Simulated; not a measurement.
All-electron atom: Se VIII in [Ar] 3d9 (the NIST ground configuration).

Calculated with a radial shooting solver on a logarithmic mesh with Libxc functionals: scalar-relativistic Kohn-Sham, SCAN, spin-unpolarised, spherical densities, finite nucleus; meta-GGA in the generalised Kohn-Sham scheme; Fermi nuclear charge, rms radius 4.14 fm.

Energy parts (hartree):
| part | energy |
|---|---|
| total | -2415.43963 |
| kinetic | 2465.28542 |
| electron-nucleus | -5700.02233 |
| Hartree | 904.08891 |
| exchange-correlation | -84.79164 |

Orbitals (lengths in bohr, moments of r in powers of bohr; r(90%) holds 90 % of the orbital's charge):
| orbital | occ. | eigenvalue (hartree) | r(90%) |
|---|---|---|---|
| 1s | 2 | -465.4460 | 0.0788 |
| 2s | 2 | -64.20207 | 0.303 |
| 2p | 6 | -56.94260 | 0.279 |
| 3s | 2 | -12.47526 | 0.840 |
| 3p | 6 | -10.15772 | 0.878 |
| 3d | 9 | -6.34750 | 0.961 |

The highest occupied level is 3d at -172.72 eV. The electron density at the nucleus is 4.021e+04 e/bohr^3 (large components only).

Empty levels of this run are not shown, since the potential may be unsettled where no density lies.

Timing: the calculation behind this needed 0.08 s of wall time on one thread (processor not recorded).
